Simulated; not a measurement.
Species: Hs I. Configuration: [Rn] 5f14 6d6 7s2.

All-electron calculation, Dirac Kohn-Sham, PBEsol, spin-unpolarised, spherical densities, finite nucleus; open shells are shared between the two j in proportion to 2j + 1; Fermi nuclear charge, rms radius 5.97 fm (estimated from 0.836 A^(1/3) + 0.57 fm). Program: a radial shooting solver on a logarithmic mesh with Libxc functionals.

Energy parts (eV):
part                       energy
total                 -1166048.86
kinetic                1600604.43
electron-nucleus      -3170520.80
Hartree                 421362.82
exchange-correlation    -17495.31

Orbitals (lengths in bohr, moments of r in powers of bohr; <r^-3> diverges for s and p1/2):
| orbital | occ. | eigenvalue (eV) | <1/r> | <r^-3> | small-component weight |
|---|---|---|---|---|---|
| 1s1/2 | 2 | -173420.2 | 169.8 | - | 1.87e-01 |
| 2s1/2 | 2 | -34612.01 | 44.89 | - | 4.58e-02 |
| 2p1/2 | 2 | -33666.24 | 45.28 | - | 4.64e-02 |
| 2p3/2 | 4 | -24838.91 | 27.52 | 64330 | 3.59e-02 |
| 3s1/2 | 2 | -9170.224 | 15.88 | - | 1.61e-02 |
| 3p1/2 | 2 | -8712.471 | 15.89 | - | 1.61e-02 |
| 3p3/2 | 4 | -6596.459 | 11.16 | 17170 | 1.30e-02 |
| 3d3/2 | 4 | -5876.958 | 11.06 | 3104 | 1.29e-02 |
| 3d5/2 | 6 | -5498.752 | 10.30 | 2132 | 1.22e-02 |
| 4s1/2 | 2 | -2557.320 | 6.782 | - | 6.19e-03 |
| 4p1/2 | 2 | -2336.334 | 6.698 | - | 6.11e-03 |
| 4p3/2 | 4 | -1742.512 | 5.084 | 4941 | 4.91e-03 |
| 4d3/2 | 4 | -1396.731 | 4.917 | 867.5 | 4.68e-03 |
| 4d5/2 | 6 | -1297.146 | 4.646 | 575.5 | 4.43e-03 |
| 4f5/2 | 6 | -842.1505 | 4.427 | 154.5 | 4.08e-03 |
| 4f7/2 | 8 | -813.3159 | 4.326 | 140.9 | 3.97e-03 |
| 5s1/2 | 2 | -633.2100 | 3.120 | - | 2.28e-03 |
| 5p1/2 | 2 | -536.7067 | 3.015 | - | 2.18e-03 |
| 5p3/2 | 4 | -371.8186 | 2.388 | 1363 | 1.70e-03 |
| 5d3/2 | 4 | -230.9629 | 2.178 | 212.4 | 1.46e-03 |
| 5d5/2 | 6 | -207.1704 | 2.066 | 137.7 | 1.36e-03 |
| 6s1/2 | 2 | -103.8401 | 1.346 | - | 6.23e-04 |
| 6p1/2 | 2 | -71.3855 | 1.229 | - | 5.31e-04 |
| 5f5/2 | 6 | -44.8098 | 1.649 | 25.06 | 9.12e-04 |
| 6p3/2 | 4 | -40.8927 | 0.9563 | 232.4 | 3.54e-04 |
| 5f7/2 | 8 | -40.3178 | 1.604 | 22.32 | 8.72e-04 |
| 7s1/2 | 2 | -7.7638 | 0.4584 | - | 8.02e-05 |
| 6d3/2 | 2.4 | -6.4501 | 0.6583 | 18.39 | 1.67e-04 |
| 6d5/2 | 3.6 | -4.5242 | 0.5998 | 10.55 | 1.39e-04 |

The highest occupied level is 6d5/2 at -4.524 eV. Summed over all electrons, <r^2> = 83.52 bohr^2, which gives a Langevin (diamagnetic) susceptibility term of -66.1 x 10^-6 cm^3/mol. The density falls to 0.001 e/bohr^3 at r = 4.63 bohr.

Time and hardware: the calculation behind this needed 0.28 s of wall time on one thread (processor not recorded).
